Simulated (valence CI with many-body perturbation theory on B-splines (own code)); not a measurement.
## Level structure of Th⁵⁷⁺

Calculated by valence CI with perturbative core correlation (CI+MBPT): five valence electrons over a frozen Dirac-Fock core [Ar] 3d10, radial functions for each j: 11 s, 11 p, 10 d, 8 f, 5 g, 2 h, with the one-electron correlation potential Σ1, the two-electron term Σ2, the three-electron term Σ3, Breit, model QED; selected CI, second order for the rest, scaled by the run's own slope (own B-spline code, finite nucleus).

The last digits are not significant, and no measured levels were compared; by estimate large intervals hold to a few tenths of a per cent, small ones and those within an open d or f shell to about a per cent. Among the levels kept, up to 2000 cm⁻¹ of a level comes from second order outside the variational space, and about a tenth of that is noise between levels of different J, which matters for small intervals.

Levels 91 to 135 of 180, with energies above the lowest level, (4s^2 4p1/2^2 4p3/2) J=3/2. "Leading %" is the weight of the configuration and term that name the level; weights of strongly mixed levels are sums over their largest components and can fall short. In the jj column 3d3/2^4 stands for four electrons in 3d with j = 3/2.

| No. | Configuration | Term | J | E (× 10³ cm⁻¹) | Leading % | Leading jj | Second component |
| --- | --- | --- | --- | --- | --- | --- | --- |
| 91 | 4s²4p4d² | ²P° | 1/2 | 6809.8 | 67 | 4s^2 4p1/2 4d5/2^2 (95 %) | 20 % 4s²4p4d² ⁴D° |
| 92 | 4s4p²4d² | ⁴P | 1/2 | 6853.8 | 45 | 4s 4p1/2^2 4d3/2^2 (96 %) | 22 % 4s4p²4d² ⁶D |
| 93 | 4p⁵ | ²P° | 3/2 | 6869.3 | 79 | 4p1/2^2 4p3/2^3 (79 %) | 7 % 4s4p³4d ²P° |
| 94 | 4s4p³4d | ⁶D° | 3/2 | 7088.2 | 35 | 4s 4p1/2 4p3/2^2 4d3/2 (89 %) | 25 % 4s4p³4d ⁴D° |
| 95 | 4s4p³4d | ⁶D° | 1/2 | 7090.1 | 46 | 4s 4p1/2 4p3/2^2 4d3/2 (97 %) | 20 % 4s4p³4d ⁴D° |
| 96 | 4s4p³4d | ⁴F° | 5/2 | 7105.3 | 37 | 4s 4p1/2 4p3/2^2 4d3/2 (95 %) | 26 % 4s4p³4d ⁶D° |
| 97 | 4s4p³4d | ⁴G° | 7/2 | 7169.6 | 33 | 4s 4p1/2 4p3/2^2 4d3/2 (94 %) | 25 % 4s4p³4d ⁴F° |
| 98 | 4s4p²4d² | ⁴F | 7/2 | 7222.0 | 25 | 4s 4p1/2^2 4d3/2 4d5/2 (88 %) | 14 % 4s4p²4d² ⁶G |
| 99 | 4s4p²4d² | ⁴F | 5/2 | 7242.1 | 20 | 4s 4p1/2^2 4d3/2 4d5/2 (90 %) | 12 % 4s4p²4d² ⁶G |
| 100 | 4s4p³4d | ²G° | 9/2 | 7248.7 | 43 | 4s 4p1/2 4p3/2^2 4d3/2 (96 %) | 41 % 4s4p³4d ⁴G° |
| 101 | 4s4p²4d² | ²G | 9/2 | 7269.1 | 18 | 4s 4p1/2^2 4d3/2 4d5/2 (76 %) | 12 % 4s4p²4d² ⁴F |
| 102 | 4s4p²4d² | ⁴P | 3/2 | 7270.8 | 27 | 4s 4p1/2^2 4d3/2 4d5/2 (95 %) | 25 % 4s4p²4d² ⁶D |
| 103 | 4s4p³4d | ⁴F° | 3/2 | 7275.3 | 52 | 4s 4p1/2 4p3/2^2 4d3/2 (94 %) | 22 % 4s4p³4d ²D° |
| 104 | 4s4p²4d² | ⁴H | 7/2 | 7321.4 | 19 | 4s 4p1/2^2 4d3/2 4d5/2 (80 %) | 18 % 4s4p²4d² ²G |
| 105 | 4s4p³4d | ⁴P° | 5/2 | 7326.6 | 28 | 4s 4p1/2 4p3/2^2 4d3/2 (93 %) | 21 % 4s4p³4d ⁴D° |
| 106 | 4s4p³4d | ⁴D° | 1/2 | 7338.9 | 66 | 4s 4p1/2 4p3/2^2 4d3/2 (90 %) | 8 % 4s4p³4d ²S° |
| 107 | 4s4p³4d | ⁴D° | 7/2 | 7340.7 | 33 | 4s 4p1/2 4p3/2^2 4d3/2 (89 %) | 24 % 4s4p³4d ²F° |
| 108 | 4s4p²4d² | ²F | 5/2 | 7342.8 | 26 | 4s 4p1/2^2 4d3/2 4d5/2 (92 %) | 14 % 4s4p²4d² ⁴G |
| 109 | 4s4p³4d | ⁴P° | 3/2 | 7353.2 | 33 | 4s 4p1/2 4p3/2^2 4d3/2 (95 %) | 25 % 4s4p³4d ⁴S° |
| 110 | 4s4p²4d² | ²P | 3/2 | 7355.3 | 11 | 4s 4p1/2^2 4d3/2 4d5/2 (80 %) | 9 % 4s4p²4d² ⁴F |
| 111 | 4s4p³4d | ⁴F° | 3/2 | 7388.6 | 30 | 4s 4p1/2 4p3/2^2 4d3/2 (96 %) | 22 % 4s4p³4d ⁴D° |
| 112 | 4s4p³4d | ²F° | 5/2 | 7394.9 | 27 | 4s 4p1/2 4p3/2^2 4d3/2 (95 %) | 23 % 4s4p³4d ⁴F° |
| 113 | 4s4p²4d² | ²P | 1/2 | 7405.7 | 34 | 4s 4p1/2^2 4d3/2 4d5/2 (95 %) | 21 % 4s4p²4d² ⁴D |
| 114 | 4s4p³4d | ²F° | 5/2 | 7409.2 | 30 | 4s 4p1/2 4p3/2^2 4d3/2 (95 %) | 16 % 4s4p³4d ⁴G° |
| 115 | 4s4p³4d | ²G° | 7/2 | 7411.1 | 60 | 4s 4p1/2 4p3/2^2 4d3/2 (94 %) | 9 % 4s4p³4d ²F° |
| 116 | 4s4p³4f | ⁴F | 7/2 | 7423.1 | 26 | 4s 4p1/2^2 4p3/2 4f5/2 (86 %) | 14 % 4s4p³4f ⁶F |
| 117 | 4s4p³4f | ⁴F | 5/2 | 7430.1 | 27 | 4s 4p1/2^2 4p3/2 4f5/2 (90 %) | 19 % 4s4p³4f ⁶F |
| 118 | 4s4p³4f | ⁴D | 3/2 | 7453.0 | 30 | 4s 4p1/2^2 4p3/2 4f5/2 (85 %) | 24 % 4s4p³4f ⁶F |
| 119 | 4s4p³4f | ⁴D | 1/2 | 7455.5 | 56 | 4s 4p1/2^2 4p3/2 4f5/2 (97 %) | 28 % 4s4p³4f ⁶F |
| 120 | 4s4p³4f | ⁴F | 9/2 | 7486.7 | 22 | 4s 4p1/2^2 4p3/2 4f5/2 (54 %) | 21 % 4s4p³4f ⁴G |
| 121 | 4s4p³4d | ²P° | 1/2 | 7508.3 | 46 | 4s 4p1/2 4p3/2^2 4d3/2 (92 %) | 24 % 4s4p³4d ⁴D° |
| 122 | 4s4p³4d | ²P° | 3/2 | 7520.3 | 29 | 4s 4p1/2 4p3/2^2 4d3/2 (88 %) | 21 % 4s4p³4d ⁴D° |
| 123 | 4s4p³4d | ⁶D° | 9/2 | 7532.2 | 46 | 4s 4p1/2 4p3/2^2 4d5/2 (98 %) | 24 % 4s4p³4d ⁴G° |
| 124 | 4s4p³4d | ²F° | 5/2 | 7551.4 | 32 | 4s 4p1/2 4p3/2^2 4d3/2 (88 %) | 16 % 4s4p³4d ²D° |
| 125 | 4s4p³4f | ⁴G | 11/2 | 7557.0 | 50 | 4s 4p1/2^2 4p3/2 4f7/2 (98 %) | 27 % 4s4p³4f ⁶F |
| 126 | 4s4p³4d | ⁴D° | 7/2 | 7557.5 | 48 | 4s 4p1/2 4p3/2^2 4d5/2 (94 %) | 20 % 4s4p³4d ⁴F° |
| 127 | 4s4p³4f | ²F | 5/2 | 7558.0 | 30 | 4s 4p1/2^2 4p3/2 4f5/2 (70 %) | 13 % 4s4p³4f ⁴G |
| 128 | 4s4p³4d | ²P° | 1/2 | 7560.9 | 35 | 4s 4p1/2 4p3/2^2 4d3/2 (90 %) | 18 % 4s4p³4d ⁴D° |
| 129 | 4s4p³4f | ²F | 7/2 | 7570.0 | 30 | 4s 4p1/2^2 4p3/2 4f7/2 (82 %) | 11 % 4s4p³4f ⁴F |
| 130 | 4s4p³4d | ²D° | 3/2 | 7573.6 | 19 | 4s 4p1/2 4p3/2^2 4d3/2 (81 %) | 17 % 4s4p³4d ⁴D° |
| 131 | 4s4p³4f | ⁴F | 9/2 | 7587.5 | 28 | 4s 4p1/2^2 4p3/2 4f7/2 (54 %) | 21 % 4s4p³4f ²G |
| 132 | 4s4p³4f | ⁴F | 3/2 | 7614.7 | 34 | 4s 4p1/2^2 4p3/2 4f5/2 (87 %) | 26 % 4s4p³4f ²D |
| 133 | 4s4p³4f | ²F | 5/2 | 7632.1 | 32 | 4s 4p1/2^2 4p3/2 4f7/2 (72 %) | 17 % 4s4p³4f ²D |
| 134 | 4s4p³4f | ⁴H | 7/2 | 7637.5 | 16 | 4s 4p1/2^2 4p3/2 4f5/2 (62 %) | 15 % 4s4p³4f ²G |
| 135 | 4s4p³4d | ⁴G° | 11/2 | 7647.5 | 97 | 4s 4p1/2 4p3/2^2 4d5/2 (97 %) |  |

Where two levels of one J and parity lie close, their mixing, g and order are uncertain.

The run behind this took 5.2 min on one thread of Arm Neoverse V1. The host was shared with other jobs.
